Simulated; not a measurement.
Cf I, 98 electrons, occupied as [Rn] 5f10 7s2 (the NIST ground configuration). Calculated with a radial shooting solver on a logarithmic mesh with Libxc functionals: scalar-relativistic Kohn-Sham, PBEsol, spin-polarised, spherical densities, finite nucleus; open shells are filled with parallel spins first (spin-orbit coupling, left out, can overturn this in heavy ions); Fermi nuclear charge, rms radius 5.84 fm (estimated from 0.836 A^(1/3) + 0.57 fm); hard spherical wall at 6 bohr.

Unscreened Slater integrals over Kohn-Sham orbitals (cm^-1). They are taken over the spin-up orbitals. Empty in this configuration: 6d.

\begin{tabular}{lr}
integral & value \\ \hline
F0(7s,7s) & 60570 \\
F0(7s,5f) & 74504 \\
G3(7s,5f) & 4694.9 \\
F0(7s,6p) & 72097 \\
G1(7s,6p) & 8229.7 \\
F0(7s,6d) & 64389 \\
G2(7s,6d) & 28795 \\
F0(5f,5f) & 169860 \\
F2(5f,5f) & 82769 \\
F4(5f,5f) & 53611 \\
F6(5f,5f) & 39221 \\
F0(5f,6p) & 134740 \\
F2(5f,6p) & 58749 \\
G2(5f,6p) & 39176 \\
G4(5f,6p) & 28580 \\
F0(5f,6d) & 88361 \\
F2(5f,6d) & 25501 \\
F4(5f,6d) & 12904 \\
G1(5f,6d) & 14797 \\
G3(5f,6d) & 10566 \\
G5(5f,6d) & 7801.5 \\
F0(6p,6p) & 119430 \\
F2(6p,6p) & 64819 \\
F0(6p,6d) & 84750 \\
F2(6p,6d) & 36724 \\
G1(6p,6d) & 37784 \\
G3(6p,6d) & 23283 \\
F0(6d,6d) & 70874 \\
F2(6d,6d) & 37535 \\
F4(6d,6d) & 24731 \\
\end{tabular}

Derived for the open shells (J is the average intra-shell exchange parameter used in DFT+U). 5f: F4/F2 = 0.648, F6/F2 = 0.474, J = (286 F2 + 195 F4 + 250 F6)/6435 = 6827 cm^-1.

The run behind this took 0.45 s (wall time) on one thread (processor not recorded).
